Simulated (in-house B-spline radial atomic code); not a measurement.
Spin-orbit splittings of orbital energies (j = l + 1/2 less j = l - 1/2) and ratios of mean radii (lower j over upper j) along the 9-electron series, configuration [He] 2s2 2p5. Computed with a B-spline radial code for spherical atoms: Dirac-Hartree-Fock, average of the configuration, finite nuclei.

```
  ion   Z  splitting of 2p (eV)  radius ratio of 2p
Au70+  79               1924.78             0.87587
Hg71+  80               2041.55             0.87224
Tl72+  81                     ?                   ?
Pb73+  82               2293.22             0.86478
Bi74+  83                     ?                   ?
Po75+  84               2570.91             0.85701
At76+  85                     ?                   ?
Rn77+  86               2877.06             0.84893
Fr78+  87               3041.67             0.84476
Ra79+  88               3214.42             0.84051
Ac80+  89               3395.76             0.83617
Th81+  90               3585.96             0.83175
Pa82+  91               3785.65             0.82723
 U83+  92               3994.99             0.82262
Np84+  93               4214.85             0.81791
Pu85+  94               4445.26             0.81311
Am86+  95               4687.15             0.80821
Cm87+  96               4941.08              0.8032
Bk88+  97                5207.4             0.79808
Cf89+  98                5486.8             0.79286
```

Question: Fill in the row of Tl72+.

Answer: splitting of 2p (eV): 2164.28; radius ratio of 2p: 0.86855.

Question: Fill in the row of Bi74+.

Answer: splitting of 2p (eV): 2428.67; radius ratio of 2p: 0.86094.

Question: Fill in the row of At76+.

Answer: splitting of 2p (eV): 2720.29; radius ratio of 2p: 0.85301.

Question: With what power of Z does the column «splitting of 2p (eV)» change over this range?

Answer: A fit of the logarithm of its size against log Z from Z = 79 to 98 has slope 4.86. An unscreened hydrogenic electron would give 4 at low Z; screening and relativity both raise the apparent power.

Cost: 20 timed runs behind this took 0.27 to 0.7 s of wall time each (median 0.41 s), on one thread (processor not recorded).
